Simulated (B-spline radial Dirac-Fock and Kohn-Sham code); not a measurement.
Ionisation of each subshell: Lr²⁴⁺

System: lawrencium as Lr²⁴⁺, configuration [Xe] 4f14 5d10 5f1; nuclear rms radius 5.9465 fm (A = 266).

The run's input, task.json:

```json
{"items": [{
  "Z": 103,
  "q": 24,
  "cfg": [[1, 0, 2], [2, 0, 2], [2, 1, 6], [3, 0, 2], [3, 1, 6], [3, 2, 10], [4, 0, 2], [4, 1, 6], [4, 2, 10], [4, 3, 14], [5, 0, 2], [5, 1, 6], [5, 2, 10], [5, 3, 1]],
  "A": 266,
  "rrms": 5.9465,
  "do": ["binding"]
}]}
```

Command: `python xray_run.py task.json out`

These are calculated numbers from a radial atomic solver; the model is Dirac-Fock (average of configuration) total-energy differences with a finite nucleus, the Breit interaction including its frequency dependence, and self-energy and vacuum-polarisation corrections. The model has no electron correlation. Energies are counted from the vacuum level.

All terms are in eV, carry their sign (relaxation lowers the binding energy) and add up to the binding energy; ⟨r⟩ is the mean radius of the orbital in the initial state.

```
subshell  −ε (Koopmans)  relaxation    Gaunt  retardation      QED  binding energy  ⟨r⟩ (bohr)
      1s       154790.1     -105.52  -796.28        77.64  -385.78        153580.1       0.011
      2s        30938.3      -58.35  -103.92         8.54   -69.03         30715.6       0.047
   2p1/2        29959.2      -65.24  -172.96        14.58    -9.83         29725.8       0.037
   2p3/2        23123.8      -56.30  -101.94        25.99    -9.92         22981.6       0.049
      3s         8624.5      -29.18   -21.96         1.93   -16.09          8559.2       0.123
   3p1/2         8173.4      -31.11   -35.73         2.37    -2.79          8106.1       0.115
   3p3/2         6538.2      -26.38   -20.57         5.51    -2.83          6493.9       0.136
   3d3/2         5846.2      -30.46   -15.77         1.63     0.99          5802.6       0.117
   3d5/2         5541.9      -29.00   -11.25         1.77     0.28          5503.7       0.123
      4s         2816.7      -10.16    -5.65         0.52    -4.48          2797.0       0.265
   4p1/2         2604.6      -10.48    -9.14         0.58    -0.68          2584.9       0.262
   4p3/2         2147.0       -8.30    -4.81         1.43    -0.73          2134.6       0.300
   4d3/2         1815.8       -8.80    -3.10         0.28     0.29          1804.4       0.292
   4d5/2         1735.4       -8.20    -1.96         0.33     0.11          1725.7       0.303
   4f5/2         1299.0       -9.45    -0.46        -0.07     0.31          1289.4       0.284
   4f7/2         1276.5       -9.12     0.08        -0.06     0.23          1267.6       0.289
      5s         1105.2       -1.97    -1.63         0.15    -1.29          1100.5       0.528
   5p1/2         1011.5       -1.93    -2.51         0.16    -0.18          1007.1       0.538
   5p3/2          881.2       -1.39    -1.30         0.41    -0.20           878.8       0.604
   5d3/2          735.8       -1.28    -0.72         0.07     0.09           734.0       0.634
   5d5/2          714.6       -1.14    -0.44         0.09     0.04           713.2       0.653
      5f          549.0       -0.82     0.04        -0.01     0.06           548.3       0.722
```

For the deepest level, K (1s), the Breit terms make up -0.468 % of the binding energy, QED -0.251 % and orbital relaxation -0.069 %.

Going to the tabulated ground configuration of the next ion removes an electron from O6,7 (5f), computed at 548.3 eV. NIST lists 560 ± 30 eV as the ionisation energy of this species (theoretical), +11.70 eV from the computed value, within the stated uncertainty.
